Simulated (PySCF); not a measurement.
Input for PySCF:
```python
from pyscf import gto, scf, dft

mol = gto.M(
    atom='''
Cl   -0.000000   -0.000000   -1.690958
I     0.000000    0.000000    0.542383
''',
    basis='def2-svpd',
    ecp={'I': 'def2-svpd'},
    charge=1,
    spin=1,
    verbose=4,
)

mf = dft.UKS(mol)
mf.xc = 'camb3lyp'
mf = mf.density_fit(auxbasis='def2-universal-jkfit')
mf.kernel()
```

**Question.** What does this run give for the number of basis functions, HOMO energy, nuclear repulsion energy, total energy, Mulliken (on the basis functions themselves) charges in atom order, <S^2>?

**Answer.** 
The number of basis functions is 62 and the HOMO energy is -15.95 eV. The nuclear repulsion energy comes out as 100.7013 Eh. The total energy comes out as -757.384646 Ha and the Mulliken (on the basis functions themselves) charges in atom order is Cl1 -0.11, I2 1.11. The <S^2> is 0.753.

These values belong to the state on which the SCF converged, which isn't shown to be the lowest.
